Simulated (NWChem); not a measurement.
```tsv
	SMILES	formula	geometry optimised at
A	[WH3]([Cl])([Cl])[Cl]	WH3Cl3	PBE-D3(BJ)/def2-SVP
B	[SiH3][GeH]	GeSiH4, singlet	PBE0/def2-SVP
C	[S]=[Mo]([F])(=[S])[SH]	MoHS3F	PBE0/def2-SVP
D	[Cl][Al]([SH])[Cl]	AlHSCl2	PBE0/def2-SVP
```

Rank by lowest singlet excitation energy, lowest first, as NWChem gives it at PBE/def2-SVP, full TDDFT; def2 core potentials past Kr. Flexible species stand in one conformer each, which need not be the lowest.

B (1.92 eV), C (2.51 eV), A (2.87 eV), D (5.29 eV)
